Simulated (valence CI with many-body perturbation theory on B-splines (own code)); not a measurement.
# Level structure of Bk65+

Level of theory: valence CI with perturbative core correlation (CI+MBPT): four valence electrons over a frozen Dirac-Fock core [Ar] 3d10, a basis of 9 s, 9 p, 8 d, 6 f, 3 g, 1 h functions for each j, with the one-electron correlation potential Σ1, the two-electron term Σ2, the three-electron term Σ3, Breit, model QED; selected CI, second order for the rest, scaled by the run's own slope (own B-spline code, finite nucleus).

The last digits are not significant, and no measured levels were compared; by estimate large intervals hold to a few tenths of a per cent, small ones and those within an open d or f shell to about a per cent.

Levels 1 to 39 of 39, with energies above the lowest level, (4s^2 4p1/2^2) J=0. "Leading %" is the weight of the configuration and term that name the level; weights of strongly mixed levels are sums over their largest components and can fall short, so below about 35 % the name and the second component can differ from the true leading terms, or belong to a minority configuration. In the jj column 3d3/2^4 stands for four electrons in 3d with j = 3/2. Lifetimes count E1, E2, E3, M1 and M2 decay at the calculated energies, and are blank where another channel may lead or the interval is too uncertain; long ones can be off by a factor of two.

| No. | Configuration | Term | J | E (× 10³ cm⁻¹) | Leading % | g | Lifetime | Second component | Leading jj |
| --- | --- | --- | --- | --- | --- | --- | --- | --- | --- |
| 1 | 4s2.4p2 | 3P | 0 | 0.00 | 68 |  |  | 32 % 4s2.4p2 1S | 4s^2 4p1/2^2 (100 %) |
| 2 | 4s2.4p2 | 3P | 1 | 3312.7 | 100 | 1.492 | 2.44 ns |  | 4s^2 4p1/2 4p3/2 (100 %) |
| 3 | 4s2.4p2 | 1D | 2 | 3361.9 | 65 | 1.161 | 20.3 ns | 34 % 4s2.4p2 3P | 4s^2 4p1/2 4p3/2 (100 %) |
| 4 | 4s.4p3 | 3P° | 2 | 4624.9 | 48 | 1.512 | 16.0 ps | 25 % 4s.4p3 5S° | 4s 4p1/2^2 4p3/2 (99 %) |
| 5 | 4s.4p3 | 3D° | 1 | 4793.9 | 30 | 1.111 | 260 fs | 29 % 4s.4p3 1P° | 4s 4p1/2^2 4p3/2 (94 %) |
| 6 | 4s2.4p.4d | 3F° | 2 | 5221.1 | 75 | 0.753 | 21.1 ps | 20 % 4s2.4p.4d 1D° | 4s^2 4p1/2 4d3/2 (100 %) |
| 7 | 4s2.4p.4d | 3D° | 1 | 5451.8 | 49 | 0.843 | 74.2 fs | 30 % 4s2.4p.4d 1P° | 4s^2 4p1/2 4d3/2 (94 %) |
| 8 | 4s2.4p.4d | 3P° | 2 | 6010.9 | 47 | 1.284 | 852 fs | 34 % 4s2.4p.4d 3D° | 4s^2 4p1/2 4d5/2 (98 %) |
| 9 | 4s2.4p.4d | 3F° | 3 | 6024.4 | 49 | 1.104 | 1.10 ps | 29 % 4s2.4p.4d 1F° | 4s^2 4p1/2 4d5/2 (99 %) |
| 10 | 4s.4p2.4d | 3D | 1 | 6548.2 | 47 | 0.463 | 7.22 ps | 36 % 4s.4p2.4d 5F | 4s 4p1/2^2 4d3/2 (100 %) |
| 11 | 4s.4p2.4d | 3D | 2 | 6596.5 | 30 | 1.116 | 7.22 ps | 16 % 4s.4p2.4d 5F | 4s 4p1/2^2 4d3/2 (98 %) |
| 12 | 4s2.4p2 | 3P | 2 | 6714.0 | 65 | 1.318 | 380 ps | 34 % 4s2.4p2 1D | 4s^2 4p3/2^2 (99 %) |
| 13 | 4s2.4p2 | 1S | 0 | 6822.5 | 67 |  | 565 ps | 32 % 4s2.4p2 3P | 4s^2 4p3/2^2 (99 %) |
| 14 | 4s.4p2.4d | 3D | 3 | 7305.9 | 37 | 1.335 | 1.06 ps | 18 % 4s.4p2.4d 5D | 4s 4p1/2^2 4d5/2 (98 %) |
| 15 | 4s.4p2.4d | 3F | 2 | 7402.3 | 26 | 1.035 | 984 fs | 22 % 4s.4p2.4d 1D | 4s 4p1/2^2 4d5/2 (98 %) |
| 16 | 4s.4p3 | 3D° | 2 | 7879.2 | 49 | 1.552 | 622 fs | 47 % 4s.4p3 5S° | 4s 4p1/2 4p3/2^2 (98 %) |
| 17 | 4s.4p3 | 3D° | 3 | 7989.5 | 98 | 1.319 | 757 fs |  | 4s 4p1/2 4p3/2^2 (98 %) |
| 18 | 4s2.4p.4f | 3G | 3 | 8053.3 | 73 | 0.816 | 1.33 ps | 19 % 4s2.4p.4f 1F | 4s^2 4p1/2 4f5/2 (99 %) |
| 19 | 4s.4p3 | 3P° | 0 | 8055.2 | 95 |  | 350 fs | 4 % 4s2.4p.4d 3P° | 4s 4p1/2 4p3/2^2 (95 %) |
| 20 | 4s2.4p.4f | 3F | 2 | 8129.8 | 46 | 0.877 | 1.38 ps | 31 % 4s2.4p.4f 1D | 4s^2 4p1/2 4f5/2 (99 %) |
| 21 | 4s.4p3 | 3P° | 1 | 8151.4 | 41 | 1.301 | 201 fs | 20 % 4s.4p3 3S° | 4s 4p1/2 4p3/2^2 (95 %) |
| 22 | 4s.4p3 | 1D° | 2 | 8163.4 | 70 | 1.084 | 148 fs | 14 % 4s.4p3 3D° | 4s 4p1/2 4p3/2^2 (92 %) |
| 23 | 4s.4p3 | 3S° | 1 | 8182.1 | 34 | 1.337 | 116 fs | 26 % 4s.4p3 3P° | 4s 4p1/2 4p3/2^2 (99 %) |
| 24 | 4s2.4p.4f | 3D | 3 | 8308.4 | 52 | 1.195 | 1.85 ps | 30 % 4s2.4p.4f 3F | 4s^2 4p1/2 4f7/2 (98 %) |
| 25 | 4s2.4p.4f | 3G | 4 | 8312.1 | 43 | 1.076 | 2.41 ps | 31 % 4s2.4p.4f 1G | 4s^2 4p1/2 4f7/2 (99 %) |
| 26 | 4s2.4p.4d | 3D° | 2 | 8729.0 | 49 | 1.051 | 83.7 fs | 20 % 4s2.4p.4d 1D° | 4s^2 4p3/2 4d3/2 (91 %) |
| 27 | 4s2.4p.4d | 3F° | 3 | 8745.7 | 49 | 1.076 | 125 fs | 37 % 4s2.4p.4d 1F° | 4s^2 4p3/2 4d3/2 (97 %) |
| 28 | 4s2.4p.4d | 3P° | 0 | 8751.5 | 95 |  | 104 fs | 4 % 4s.4p3 3P° | 4s^2 4p3/2 4d3/2 (95 %) |
| 29 | 4s2.4p.4d | 3P° | 1 | 8752.3 | 54 | 1.093 | 98.8 fs | 36 % 4s2.4p.4d 3D° | 4s^2 4p3/2 4d3/2 (95 %) |
| 30 | 4s2.4p.4d | 3F° | 4 | 9276.4 | 99 | 1.241 | 1.28 ns |  | 4s^2 4p3/2 4d5/2 (99 %) |
| 31 | 4s2.4p.4d | 3P° | 2 | 9343.7 | 44 | 1.223 | 1.41 ps | 42 % 4s2.4p.4d 1D° | 4s^2 4p3/2 4d5/2 (98 %) |
| 32 | 4s.4p2.4f | 3F° | 2 | 9390.1 | 45 | 0.643 | 974 fs | 32 % 4s.4p2.4f 5G° | 4s 4p1/2^2 4f5/2 (99 %) |
| 33 | 4s.4p2.4f | 3F° | 3 | 9406.1 | 29 | 1.059 | 1.20 ps | 14 % 4s.4p2.4f 5G° | 4s 4p1/2^2 4f5/2 (97 %) |
| 34 | 4p4 | 3P | 2 | 9464.1 | 58 | 1.305 | 180 fs | 29 % 4p4 1D | 4p1/2^2 4p3/2^2 (87 %) |
| 35 | 4s2.4p.4d | 3D° | 3 | 9479.4 | 64 | 1.209 | 476 fs | 33 % 4s2.4p.4d 1F° | 4s^2 4p3/2 4d5/2 (96 %) |
| 36 | 4s2.4p.4d | 1P° | 1 | 9520.6 | 62 | 1.070 | 725 fs | 25 % 4s2.4p.4d 3P° | 4s^2 4p3/2 4d5/2 (98 %) |
| 37 | 4p4 | 1S | 0 | 9563.0 | 56 |  | 184 fs | 30 % 4p4 3P | 4p1/2^2 4p3/2^2 (86 %) |
| 38 | 4s.4p2.4f | 3F° | 4 | 9618.2 | 39 | 1.251 | 2.10 ps | 18 % 4s.4p2.4f 5D° | 4s 4p1/2^2 4f7/2 (99 %) |
| 39 | 4s.4p2.4f | 3G° | 3 | 9662.6 | 25 | 1.010 | 1.85 ps | 22 % 4s.4p2.4f 1F° | 4s 4p1/2^2 4f7/2 (98 %) |

The ionisation energy to 4s2.4p 2P°_1/2 of the next ion comes out as 4945.3 eV (NIST: 4940 ± 30 eV (theoretical)). All 39 levels together are meant to be complete up to 9717.4 × 10³ cm⁻¹.

Time and hardware: the run behind this took 49 s of wall time on one thread of Arm Neoverse V1. The host was shared with other jobs.
